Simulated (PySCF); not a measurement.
**`C(C)(=O)/N=C/C=C\F`, C5H6FNO**

Geometry:
| atom | x (Å) | y (Å) | z (Å) |
| --- | --- | --- | --- |
| C1 | -2.589 | -0.297 | 0.829 |
| C2 | -1.732 | 0.413 | -0.200 |
| O3 | -2.161 | 0.906 | -1.215 |
| N4 | -0.449 | 0.568 | 0.222 |
| C5 | 0.641 | -0.003 | -0.041 |
| C6 | 1.875 | 0.459 | 0.558 |
| C7 | 3.056 | -0.114 | 0.342 |
| F8 | 3.202 | -1.185 | -0.439 |
| H9 | -2.276 | -1.336 | 0.905 |
| H10 | -2.466 | 0.173 | 1.801 |
| H11 | -3.630 | -0.249 | 0.522 |
| H12 | 0.713 | -0.864 | -0.711 |
| H13 | 1.818 | 1.321 | 1.202 |
| H14 | 3.998 | 0.209 | 0.764 |

The calculation used GIAO HF/pcSseg-1 magnetisability, rotational g tensor and spin-rotation constants, non-relativistic, gas phase in PySCF. Geometry: GFN2-xTB.

(1) Give the nuclear spin-rotation constants along the inertial axes (H = +C I·J) beside the isotropic shieldings.

(2) How do the rotational constants and the g tensor change when H9, H10, H11, H12, H13, H14 are replaced by deuterium?

Results:

(1) Rotational constants 5.8742, 0.7937, 0.7783 GHz. A star marks the isotopologue with that one atom substituted, in its own axes.
| atom | isotope | Caa (kHz) | Cbb (kHz) | Ccc (kHz) | mean (kHz) | σ (ppm) |
| --- | --- | --- | --- | --- | --- | --- |
| N4 | 14N | 1.904 | 0.081 | 0.134 | 0.707 | -128.0 |
| F8 | 19F | 7.291 | 0.101 | 0.667 | 2.686 | 341.5 |
| H9 | 1H | -0.538 | -0.079 | -0.009 | -0.208 | 30.3 |
| H10 | 1H | -0.660 | -0.017 | -0.042 | -0.240 | 29.6 |
| H11 | 1H | 0.172 | -0.088 | -0.085 | -0.001 | 30.0 |
| H12 | 1H | -0.467 | -0.062 | 0.049 | -0.160 | 24.0 |
| H13 | 1H | -0.599 | -0.078 | 0.049 | -0.209 | 26.3 |
| H14 | 1H | 0.171 | -0.077 | -0.039 | 0.018 | 24.9 |
| C1 | 13C* | 0.754 | 0.112 | 0.126 | 0.330 | 166.2 |
| C2 | 13C* | 2.995 | 0.298 | 0.200 | 1.165 | 9.4 |
| O3 | 17O* | -3.510 | -0.520 | -0.103 | -1.377 | -169.7 |
| C5 | 13C* | 2.432 | 0.145 | 0.310 | 0.962 | 43.0 |
| C6 | 13C* | 1.528 | 0.152 | 0.308 | 0.663 | 75.3 |
| C7 | 13C* | 1.888 | 0.211 | 0.366 | 0.822 | 26.8 |

For the geometry as given, no vibrational averaging.

(2) Constants 5.0113, 0.7356, 0.7229 GHz; g -0.0828, -0.0070, -0.0093, against -0.0956, -0.0076, -0.0101 before.

Run time: the PySCF run behind this (14 atoms in its input) took 20 s on one thread of Arm Neoverse V1, with a peak memory of 0.8 GiB. The host was shared, so the time is rough.
